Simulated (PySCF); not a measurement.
This PySCF input asks for the NMR shieldings of SMILES O[Si]1(O[SiH3])SC=CS1, C2H6O2S2Si2; the geometry comes from GFN2-xTB.

```python
import basis_set_exchange as bse
import numpy as np
from pyscf import gto, dft
from pyscf.prop import nmr

atoms = """
O    -0.800614    1.992940   -0.184875
Si   -0.079605    0.544121   -0.118645
O    -1.212631   -0.515059    0.254124
Si   -2.797212   -0.932728    0.325051
S     0.954506    0.042609   -1.929057
C     2.497384   -0.263404   -1.166664
C     2.731816   -0.098333    0.131854
S     1.538213    0.453938    1.282606
H    -0.315316    2.793645   -0.375957
H    -3.119758   -1.481737   -0.989035
H    -3.560116    0.273864    0.622230
H    -2.794075   -1.917381    1.401056
H     3.260919   -0.597662   -1.847478
H     3.695812   -0.295286    0.567646
"""
names = dict.fromkeys(["O", "Si", "S", "C", "H"], "pcSseg-1")
basis = {el: gto.basis.parse(bse.get_basis(n, elements=[el], fmt="nwchem")) for el, n in names.items()}
mol = gto.M(atom=atoms, basis=basis, charge=0, verbose=0)
mf = dft.RKS(mol, xc="PBE0")
mf.grids.level = 2
mf.grids.alignment = dft.numint.BLKSIZE   # the property module wants whole blocks of grid points
mf.conv_tol = 1e-9
mf.kernel()

calc = nmr.RKS(mf)   # GIAO
C = mf.mo_coeff
Co = C[:, mf.mo_occ > 0]
resp = mf.gen_response(singlet=True, hermi=2)
def vind(x):   # induced exchange potential for any number of trial vectors
    d = np.einsum("pi,xij,qj->xpq", C, 2 * x.reshape(-1, C.shape[1], Co.shape[1]), Co, optimize=True)
    return np.einsum("xpq,pi,qj->xij", resp(d - d.transpose(0, 2, 1)), C, Co, optimize=True).ravel()
mo1, _ = nmr.rhf.solve_mo1(calc, with_cphf=vind)
sigma = calc.kernel(mo1)
for i, s in enumerate(sigma):   # ppm
    w = np.linalg.eigvalsh((s + s.T) / 2)
    print("%2d %-2s iso %8.1f  s11 %8.1f  s22 %8.1f  s33 %8.1f" % (i, mol.atom_pure_symbol(i), w.mean(), *w))
```

**Question.** Give the expected output.

**Answer.** 
```
 0 O  iso    249.8  s11    232.7  s22    245.9  s33    270.9
 1 Si iso    351.4  s11    342.1  s22    354.6  s33    357.5
 2 O  iso    266.4  s11    233.0  s22    276.1  s33    290.2
 3 Si iso    387.9  s11    355.4  s22    358.7  s33    449.6
 4 S  iso    532.3  s11    372.5  s22    597.2  s33    627.2
 5 C  iso     64.0  s11    -32.4  s22     89.9  s33    134.5
 6 C  iso     63.6  s11    -32.9  s22     88.5  s33    135.3
 7 S  iso    529.7  s11    370.2  s22    592.8  s33    626.0
 8 H  iso     29.0  s11     21.4  s22     24.0  s33     41.5
 9 H  iso     26.5  s11     22.4  s22     25.3  s33     31.8
10 H  iso     26.4  s11     22.4  s22     25.3  s33     31.5
11 H  iso     26.5  s11     22.5  s22     25.0  s33     32.1
12 H  iso     25.8  s11     21.5  s22     26.4  s33     29.7
13 H  iso     25.8  s11     21.5  s22     26.4  s33     29.6
```

These numbers come from an equivalent density-fitted implementation of the same equations, which agrees with the script to about 0.01 ppm for H and up to a few tenths of a ppm for heavy atoms, so last digits may differ.

**Question.** Turn these shieldings into chemical shifts. Referencing at the same level of theory: ¹⁷O (σref 336.08) vs H2O; ²⁹Si (σref 349.16) and ¹³C (σref 186.93) and ¹H (σref 31.72) against TMS; CS2 for ³³S (σref 503.73).

**Answer.** Averaging equivalent atoms: O 0: 86.2; O 2: 69.6; Si 1: -2.2; Si 3: -38.7; S 4/7: -27; C 5/6: 123.1; H 12/13: 5.88; H 9/10/11: 5.25; H 8: 2.73 ppm. Experimental scales use liquid or dissolved standards, which lie at an offset from isolated H2O (liquid H2O: subtract about 36 ppm).

Size and cost of the density-fitted run: 194 basis functions, 20 s wall time on 1 thread of an AMD EPYC 9R45 96-Core, shared host; peak memory 1 GiB.
